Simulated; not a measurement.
Someone proposes this structure and relaxes it. [AsH3]+, start shape: pyramidal, angles summing to 284°.

```xyz
4

As     0.0000     0.0000     0.6056
H      1.2922     0.0000    -0.2019
H     -0.6461     1.1191    -0.2019
H     -0.6461    -1.1191    -0.2019
```
Charge +1, spin multiplicity 2.

Where does a relaxation with frozen-core MP2/def2-TZVP, unrestricted take it?

After 6 energy evaluations the energy has fallen by 63.4 kJ/mol and the intended bonds are there, in a shape that is pyramidal, angles summing to 338°. The end point (C3v): minimum.

Final distances As1–H2 1.485 Å, As1–H3 1.485 Å, As1–H4 1.485 Å; angles at As1 113, 113, 113°.

At the end point <S²> of the reference = 0.76. Bonds are judged by distance (1.2 times the sum of covalent radii, 1.32 for bridging hydrogen, 1.5 where pieces are held stiffly; atoms across a flat four-ring of two O, N, S or halogen bridges, and doubly bridged s-block atoms, are not joined).
